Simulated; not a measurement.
Values are calculated unless marked as measured or tabulated.
Pu II, configuration [Rn] 5f6 7s1. Code: a radial shooting solver on a logarithmic mesh with Libxc functionals. Model: Dirac Kohn-Sham, Wu-Cohen GGA, spin-unpolarised, spherical densities, point nucleus; open shells fill j = l - 1/2 first.

Normalised radial functions P(r) = r R(r) (large component), r in bohr:

r,6p1/2,6p3/2,5f7/2
0.000862,0.0107,0.0010,0.0000
0.001012,0.0122,0.0013,0.0000
0.001178,0.0140,0.0017,0.0000
0.001382,0.0162,0.0023,0.0000
0.001622,0.0188,0.0030,0.0000
0.001903,0.0218,0.0040,0.0000
0.002233,0.0255,0.0054,0.0000
0.002621,0.0298,0.0071,0.0000
0.003076,0.0349,0.0094,0.0000
0.003609,0.0410,0.0124,0.0000
0.004235,0.0482,0.0162,0.0000
0.004931,0.0563,0.0208,0.0000
0.005786,0.0662,0.0270,0.0000
0.00679,0.0776,0.0347,0.0000
0.007968,0.0906,0.0442,0.0000
0.009351,0.1051,0.0556,0.0001
0.01097,0.1208,0.0692,0.0002
0.01288,0.1369,0.0848,0.0003
0.01511,0.1525,0.1019,0.0005
0.01773,0.1658,0.1196,0.0009
0.02065,0.1743,0.1357,0.0016
0.02423,0.1758,0.1495,0.0027
0.02843,0.1664,0.1570,0.0047
0.03336,0.1424,0.1545,0.0079
0.03915,0.1012,0.1377,0.0132
0.04595,0.0419,0.1032,0.0216
0.05392,-0.0325,0.0498,0.0346
0.06327,-0.1139,-0.0197,0.0539
0.07425,-0.1880,-0.0971,0.0818
0.08644,-0.2343,-0.1644,0.1180
0.1014,-0.2381,-0.2097,0.1674
0.119,-0.1813,-0.2088,0.2276
0.1397,-0.0635,-0.1486,0.2948
0.1639,0.0936,-0.0322,0.3608
0.1924,0.2454,0.1145,0.4130
0.2258,0.3342,0.2444,0.4351
0.2649,0.3109,0.3032,0.4105
0.3109,0.1604,0.2515,0.3268
0.3619,-0.0681,0.0984,0.1894
0.4247,-0.3198,-0.1284,-0.0077
0.4984,-0.4821,-0.3406,-0.2376
0.5849,-0.4744,-0.4481,-0.4694
0.6864,-0.2747,-0.3916,-0.6691
0.8055,0.0659,-0.1716,-0.8083
0.9453,0.4445,0.1508,-0.8736
1.109,0.7526,0.4816,-0.8678
1.302,0.9180,0.7338,-0.8057
1.515,0.9269,0.8532,-0.7126
1.778,0.8100,0.8457,-0.5972
2.087,0.6211,0.7315,-0.4794
2.449,0.4199,0.5597,-0.3697
2.874,0.2494,0.3798,-0.2741
3.373,0.1291,0.2278,-0.1951
3.958,0.0574,0.1196,-0.1327
4.645,0.0214,0.0538,-0.0851
5.451,0.0065,0.0204,-0.0509
6.345,0.0017,0.0068,-0.0291
7.446,0.0003,0.0017,-0.0145
8.738,0.0000,0.0003,-0.0064
10.25,0.0000,0.0000,-0.0024
12.03,0.0000,0.0000,-0.0007

6p1/2: eigenvalue -35.894 eV, 4 radial nodes at r = 0.0504, 0.149, 0.347, 0.783 bohr, <r> = 1.60 bohr, 90 % of the charge inside 2.31 bohr. 6p3/2: eigenvalue -26.065 eV, 4 radial nodes at r = 0.0606, 0.170, 0.389, 0.880 bohr, <r> = 1.85 bohr, 90 % of the charge inside 2.69 bohr. 5f7/2 (empty): eigenvalue -7.215 eV, 1 radial node at r = 0.422 bohr, <r> = 1.46 bohr, 90 % of the charge inside 2.45 bohr.

Timing: the calculation behind this took 0.31 s of wall time on one thread (processor not recorded).
